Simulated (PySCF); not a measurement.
## Substituent chemical shifts

Parent skeleton `[CH:1]1=[CH:2][CH2:3][GeH2:4][CH2:5]1`; one hydrogen on atom 4 is replaced by X. Hydrogens on one atom are averaged.

Relativity neglected, no solvent, one averaged value for each set of equivalent atoms, one conformer. Coordinates at the PBE0-D3(BJ)/def2-SVP level; GIAO PBE0/pcSseg-1 shieldings; PySCF 2.14.0 with density-fitted response routines.

δ = σ(ref) − σ, references computed at the same level: ¹³C (σ = 184.41 ppm), ¹H (σ = 31.27 ppm) vs TMS; ⁷³Ge (σ = 1330.28 ppm) against GeMe4.

Parent (X = H): C1/C2 140.6, C3/C5 16.2, Ge4 -124.2, H(C1)/H(C2) 6.09, H(C3)/H(C5) 1.72, H(Ge4) 4.29 ppm. Effects are Δδ = δ(X) − δ(H), positive for deshielding.

(1) Order these by the shift of C3/C5, most shielded first.
A. X = CF=CF2
B. X = iPr
C. X = NMe2

(2) Order these by the shift of H(C3)/H(C5), most shielded first.
A. X = CF=CF2
B. X = cPr
C. X = NMe2

## Answers

(1) B (-1.1 ppm), C (+1.0 ppm), A (+3.3 ppm).

(2) C (-0.25 ppm), B (-0.06 ppm), A (+0.10 ppm).

Cost: 6 timed runs behind this (PBE0/pcSseg-1 NMR shielding; inputs of 13 to 22 atoms) needed 14 to 90 s of wall time each (median 55 s), on one thread of various Arm Neoverse and Intel Xeon processors. The hosts were shared with other jobs.
